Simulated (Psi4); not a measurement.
CH$_{6}$BeGeS (SMILES C[S][Be][GeH3]), singlet, geometry from GFN2-xTB (such geometries of metal compounds can be far from the true shape).

Here is a job for Psi4.
```
memory 2 GB

molecule mol {
0 1
Be    0.031634   -0.141194   -0.323922
S    -0.363561   -0.836977   -2.032241
C    -2.133025   -1.037497   -2.447704
H    -2.582945   -1.760865   -1.776549
H    -2.164350   -1.403121   -3.469362
H    -2.636198   -0.079606   -2.376184
Ge    0.721159    0.646172    1.548815
H     0.956997   -0.295126    2.691687
H     2.005916    1.414807    1.611036
H    -0.167903    1.627794    2.255055
}

set {
  basis cc-pv(d+d)z
  reference rks
}

energy('r2scan')
print_variables()
```

### Question
Predict the total energy from R2SCAN/cc-pV(D+d)Z in Psi4 1.11.

### Answer
-2531.5693 Eh

### Question
What number of basis functions does R2SCAN/cc-pV(D+d)Z give?

### Answer
108

### Question
Estimate the dipole moment that R2SCAN/cc-pV(D+d)Z returns for this input.

### Answer
2.65 D

### Question
Predict the nuclear repulsion energy from R2SCAN/cc-pV(D+d)Z.

### Answer
243.5236 Eh
